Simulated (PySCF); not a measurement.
Compound: C6H10ClNSi.
Numbering: `[CH2:1]=[N:2][C@@H:3]1[CH:4]=[CH:5][CH2:6][CH2:7][Si@@H:8]1[Cl:9]`

Cartesian coordinates in Å at the GFN2-xTB level; atoms count from 1:
```xyz
19
C6H10ClNSi angstrom
C      3.0459   -0.7878   -0.8135
N      2.2480   -0.3101    0.0251
C      0.9120    0.0100   -0.3298
C      0.4783    1.2978    0.2972
C     -0.7756    1.7247    0.2413
C     -1.8613    0.9186   -0.4064
C     -1.9839   -0.4655    0.2554
Si    -0.3011   -1.3588    0.2959
Cl     0.1821   -1.9411    2.1563
H      2.8003   -0.9715   -1.8672
H      4.0441   -1.0406   -0.4894
H      0.7762    0.0719   -1.4273
H      1.2484    1.8597    0.8029
H     -1.0521    2.6684    0.6870
H     -1.6332    0.7834   -1.4683
H     -2.8150    1.4440   -0.3368
H     -2.3590   -0.3320    1.2712
H     -2.7322   -1.0514   -0.2777
H     -0.2318   -2.5105   -0.6081
```

Definitions: NICS(0) = −σiso at the ring centroid; NICS(1) = −σiso and NICS(1)zz = −σzz at ±1 Å along the ring normal z. Level: GIAO PBE0/pcSseg-1 (PySCF, non-relativistic, gas phase) on the GFN2-xTB geometry, one conformer.

Ring bond lengths (Å), with Mayer bond orders in brackets: C3–C4 1.497 (1.00), C4–C5 1.326 (1.91), C5–C6 1.499 (1.04), C6–C7 1.539 (1.03), C7–Si8 1.906 (0.91), Si8–C3 1.933 (0.80).

Q: What do the NICS probes read (ppm)?

A: 
```
              ring                                                      type  NICS(0)  NICS(1), two faces  NICS(1)zz, two faces  rms pucker (Å)  centre to ring atoms, mean (Å)
C3–C4–C5–C6–C7–Si8  6-membered ring with Si; formal bonds 1 double, 5 single     -1.3         -2.4 / -4.1            0.5 / -1.5            0.30                            1.55
```

Q: What do they say, and how far can they be read as aromaticity?

A: 
- C3–C4–C5–C6–C7–Si8: mean NICS(1)zz -0.5 ppm, near zero. C3, C6, C7, Si8 have four or more neighbours, so the value isn't read as a sign of a π ring current.

Q: What are the shieldings of the ring atoms and their hydrogens in the same run (means over atoms taken as equivalent)?

A: 
| atoms | environment | σ isotropic (ppm) |
| --- | --- | --- |
| C3 | sp3 carbon bound to nitrogen | 119.6 |
| C4 | alkene CH carbon | 44.7 |
| C5 | alkene CH carbon | 51.3 |
| C6 | allylic carbon | 161.7 |
| C7 | sp3 carbon bound to silicon | 169.7 |
| Si8 | chlorine-bound silicon | 341.9 |
| H12 | methine hydrogen | 28.09 |
| H13 | vinylic hydrogen | 25.12 |
| H14 | vinylic hydrogen | 25.37 |
| H15 | methylene hydrogen | 29.84 |
| H16 | methylene hydrogen | 29.17 |
| H17 | methylene hydrogen | 30.82 |
| H18 | methylene hydrogen | 30.49 |
| H19 | Si–H hydrogen | 26.68 |

The list is cut; further classes of hydrogen are left out.

The PBE0/pcSseg-1 NMR shielding run behind this (19 atoms in its input) took 2.3 min on one thread of Intel Xeon at 2.5 GHz, with a peak memory of 1 GiB. The host was shared with other jobs.
